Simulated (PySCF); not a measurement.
ORD: SMILES C[C@@]1(CF)C[C@]1(F)Br, C5H7BrF2

Molfile (atoms numbered from 1):
```
C5H7BrF2
     RDKit          3D

 15 15  0  0  0  0  0  0  0  0999 V2000
   -1.4168   -0.7128   -0.0770 C   0  0  0  0  0  0  0  0  0  0  0  0
   -0.0956    0.0212   -0.0039 C   0  0  1  0  0  0  0  0  0  0  0  0
   -0.1886    1.4761   -0.4120 C   0  0  0  0  0  0  0  0  0  0  0  0
   -1.0175    2.1469    0.4518 F   0  0  0  0  0  0  0  0  0  0  0  0
    0.8874   -0.3527    1.0894 C   0  0  0  0  0  0  0  0  0  0  0  0
    1.1528   -0.7430   -0.3244 C   0  0  1  0  0  0  0  0  0  0  0  0
    1.0372   -2.0460   -0.6662 F   0  0  0  0  0  0  0  0  0  0  0  0
    2.6149    0.0437   -1.3120 Br  0  0  0  0  0  0  0  0  0  0  0  0
   -1.3035   -1.7490    0.2309 H   0  0  0  0  0  0  0  0  0  0  0  0
   -1.8033   -0.6934   -1.0948 H   0  0  0  0  0  0  0  0  0  0  0  0
   -2.1364   -0.2258    0.5782 H   0  0  0  0  0  0  0  0  0  0  0  0
   -0.6249    1.5787   -1.4119 H   0  0  0  0  0  0  0  0  0  0  0  0
    0.7813    1.9809   -0.3729 H   0  0  0  0  0  0  0  0  0  0  0  0
    0.6122   -1.1405    1.7752 H   0  0  0  0  0  0  0  0  0  0  0  0
    1.4964    0.4236    1.5276 H   0  0  0  0  0  0  0  0  0  0  0  0
  2  1  1  1
  2  3  1  0
  3  4  1  0
  2  5  1  0
  5  6  1  0
  6  7  1  1
  6  8  1  0
  6  2  1  0
  1  9  1  0
  1 10  1  0
  1 11  1  0
  3 12  1  0
  3 13  1  0
  5 14  1  0
  5 15  1  0
M  END
```

Theory: PySCF 2.14.0, TDDFT BHandHLYP/def2-SVPD circular dichroism and optical rotation, one conformer, gas phase. Geometry: GFN2-xTB.

The molecule is flexible and this is one conformer; a measurement averages over conformers. The calculation is non-relativistic, which matters for the atoms heavier than Zn. States above about 9.2 eV (minus the energy of the highest occupied orbital) lie near or above the ionisation threshold and depend on the basis.

Stereocentres: C2 S, C6 S.

Question: Give the optical rotatory dispersion at 633, 589.3, 546, 436, 405, 365, 355 nm.

Answer: [α] in deg dm⁻¹ (g/mL)⁻¹:
```
λ (nm)  origin-invariant length gauge  modified velocity gauge  length gauge (centre of mass)  isotropic polarisability (au)
   633                          +13.4                     +8.8                          +13.9                           80.2
 589.3                          +15.4                    +10.0                          +16.1                           80.5
   546                          +17.9                    +11.4                          +18.7                           80.8
   436                          +27.5                    +16.3                          +28.7                           82.1
   405                          +31.3                    +17.8                          +32.7                           82.7
   365                          +37.0                    +18.9                          +38.8                           83.7
   355                          +38.5                    +18.9                          +40.3                           84.0
```

Question: And for the mirror image at 589.3 nm?

Answer: -15.4 deg dm⁻¹ (g/mL)⁻¹ (origin-invariant length gauge): the same size and the opposite sign.

Question: What is the molar rotation [Φ] = [α]·M/100 of the geometry above at 589.3 nm?

Answer: With M = 185.01 g/mol, +28.5 deg cm² dmol⁻¹ (origin-invariant length gauge).

The first excitation lies at 6.02 eV (206 nm) with R = -1.2 × 10⁻⁴⁰ esu² cm² (velocity form).

The PySCF run behind this (15 atoms in its input) took 3.3 min (wall time) on one thread of Arm Neoverse N1, with a peak memory of 1.1 GiB. The host was shared with other jobs.
